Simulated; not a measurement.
Ionisation ladder of polonium, from Po I to Po XII. Each ion is in the ground configuration listed by NIST, and IE = E(next ion) - E(this ion). All-electron calculation, Dirac Kohn-Sham, LDA (Slater exchange, Perdew-Wang correlation), spin-unpolarised, spherical densities, finite nucleus; open shells are shared between the two j in proportion to 2j + 1; Fermi nuclear charge, rms radius 5.5628 fm. Program: a radial shooting solver on a logarithmic mesh with Libxc functionals.

species       configuration  E (hartree)  IE, Delta-SCF (eV)  <r> HOMO (bohr)  IE, NIST (eV)       kind  error (eV)
Po I               [Hg] 6p4  -22228.6130               9.613             2.94          8.418       exp.      +1.195
Po II              [Hg] 6p3  -22228.2597              17.488             2.71             19  semi-emp.      -1.812
Po III             [Hg] 6p2  -22227.6170              26.114             2.54             27  semi-emp.      -1.186
Po IV              [Hg] 6p1  -22226.6574              35.300             2.41             36     theory      -0.700
Po V                   [Hg]  -22225.3601              60.154             1.88             57     theory      +3.154
Po VI    [Xe] 4f14 5d10 6s1  -22223.1495              72.066             1.83             69     theory      +2.966
Po VII       [Xe] 4f14 5d10  -22220.5011              110.64             1.15            108     theory        +2.6
Po VIII       [Xe] 4f14 5d9  -22216.4353              129.63             1.12            125     theory        +4.6
Po IX         [Xe] 4f14 5d8  -22211.6714              149.28             1.10            146     theory        +3.2
Po X          [Xe] 4f14 5d7  -22206.1855              169.53             1.08            166     theory        +3.5
Po XI         [Xe] 4f14 5d6  -22199.9554              190.35             1.06            186     theory        +4.4
Po XII        [Xe] 4f14 5d5  -22192.9602              211.71             1.04            209     theory        +2.7

Reference values: NIST Atomic Spectra Database (exp. = measured, semi-emp. = semi-empirical, theory = theoretical value adopted there). Errors are taken from the NIST values before rounding. The ionisation energy per charge of the ion left behind rises most, in proportion, at Po V ([Hg]), from 8.825 to 12.031 eV. Against the entries that are not theoretical the mean signed error is +0.2 % and the largest +14.2 %. Spin polarisation and multiplet splitting are left out, so open shells lie too high by an amount that depends on their filling. Sharing an open shell by 2j + 1 raises it above the true ground level by a part of the spin-orbit splitting, which enters the differences from NIST.

Beside tabulated values, note that spin-unpolarised runs miss the spin-polarisation part of the exchange energy of open shells.

Run times: 13 timed runs behind this took 0.16 to 3.9 s of wall time each (median 0.17 s), on one thread (processor not recorded).
